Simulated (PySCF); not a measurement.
NICS in isomers of C7H8N2Si.

NICS = −σ at a ghost point: NICS(0) at the centroid of the ring atoms, NICS(1) 1 Å to either side along the normal of their mean plane, zz for the tensor component along that normal. Level: GIAO PBE0/pcSseg-1 (PySCF, non-relativistic, gas phase) on the GFN2-xTB geometries, one conformer each. Atom numbers follow the mapped SMILES.

Question: Order these rings by mean NICS(1)zz, lowest (most negative) first (ppm).
A. ring C3–C4–C5–C6–C7–C8 in `[N:1]#[C:2][c:3]1[cH:4][cH:5][cH:6][cH:7][c:8]1[SiH2:9][NH2:10]`
B. ring C3–N4–N5–C6–C7–C9 in `[CH:1]#[C:2][c:3]1[n:4][n:5][cH:6][c:7]([SiH3:8])[c:9]1[CH3:10]`
C. ring C2–C3–C4–Si10 in `[CH2:1]=[C:2]1[CH2:3][C@@:4]([C:5]#[N:6])([CH2:7][C:8]#[N:9])[SiH2:10]1`

Answer: A (-27.6), B (-25.5), C (2.3).

```json
{"SMILES": "N#Cc1ccccc1[SiH2]N", "ring": "6-membered carbocycle; formal bonds all aromatic", "NICS(0)": "-8.3", "NICS(1)": "-11.2", "NICS(1)zz": "-27.6", "HOMA": "0.99", "rms pucker (Å)": "0.00", "ring atoms with four or more neighbours": "0"}
{"SMILES": "C#Cc1nncc([SiH3])c1C", "ring": "6-membered ring with 2 N; formal bonds all aromatic", "NICS(0)": "-4.9", "NICS(1)": "-11.0", "NICS(1)zz": "-25.5", "HOMA": "0.96", "rms pucker (Å)": "0.00", "ring atoms with four or more neighbours": "0"}
{"SMILES": "C=C1C[C@@](C#N)(CC#N)[SiH2]1", "ring": "4-membered ring with Si; formal bonds all single", "NICS(0)": "2.5", "NICS(1)": "-0.8", "NICS(1)zz": "2.3", "HOMA": "–", "rms pucker (Å)": "0.01", "ring atoms with four or more neighbours": "3"}
```

NICS(0) gives the same order. The isotropic NICS(1) gives the same order. HOMA uses Krygowski's 1993 parameters; it is left out where a ring has a four-coordinate atom, a triple bond, no multiple bond or a kind of bond without parameters. NICS(1) and NICS(1)zz are means over the two faces.

Cost: 3 timed runs behind this (PBE0/pcSseg-1 NMR shielding; inputs of 18 atoms) took 29 s to 1.7 min of wall time each, on one thread of AMD EPYC or Arm Neoverse N1 (where recorded). Some machines were shared, so the times are rough.
